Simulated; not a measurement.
Input:

Input:
```yaml
crystal:
  periodic: [false, false, false]
  atoms:
    - {symbol: V, position_ang: [0.00000000, 0.00000000, 0.00000000]}
    - {symbol: F, position_ang: [0.00000000, 0.00000000, 1.77951593]}
    - {symbol: F, position_ang: [-0.00000000, -0.00000000, -1.77951593]}
basis:
  gaussian:
    orbitals: def2-TZVP
magnetization: {spin_polarized: true, initial_magnetization: 3}
correlation: {method: mp2, electrons: outside_noble_gas}
relax: {f_tol: 0.003, max_steps: 100}
```

**Question.** What final total energy does it print?

**Answer.** -1142.58168 Eh (MP2/def2-TZVP). The basis has 107 functions.

The spin state was set by rule; other spins were not relaxed.
